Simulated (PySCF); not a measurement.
Rn⁺ (radon, charge +1) across methods

[Xe] 4f14 5d10 6s1 6p6, 2S determinant (an excited configuration). Computed with PySCF 2.14 in aug-cc-pVTZ-DK3 (9s8p6d3f, 84 functions), with scalar relativity by spin-free X2C-1e.

| method | E (hartree) | mean ε 6s α (eV) | mean ε 6p α (eV) | mean ε 6p β (eV) | Σ⟨r²⟩ (bohr²) | ⟨S²⟩ |
| --- | --- | --- | --- | --- | --- | --- |
| PBEsol | -23552.27 | -31.951 | -16.990 | -16.413 | 65.98 | 0.751 |
| LDA | -23544.97 | -32.147 | -17.122 | -16.608 | 65.99 | 0.751 |
| BHandHLYP | -23558.49 | -36.457 | -19.550 | -18.043 | 66.49 | 0.755 |
| r2SCAN | -23558.78 | -32.839 | -17.437 | -16.569 | 66.10 | 0.754 |
| UHF | -23552.12886 | -40.372 | -21.651 | -18.882 | 67.10 | 0.765 |
| PBE | -23559.01 | -31.885 | -16.962 | -16.368 | 66.10 | 0.751 |
| PBE0 | -23558.60 | -34.269 | -18.369 | -17.302 | 66.12 | 0.753 |

Spin-orbit coupling, which splits the p, d and f shells strongly at this Z, is absent.
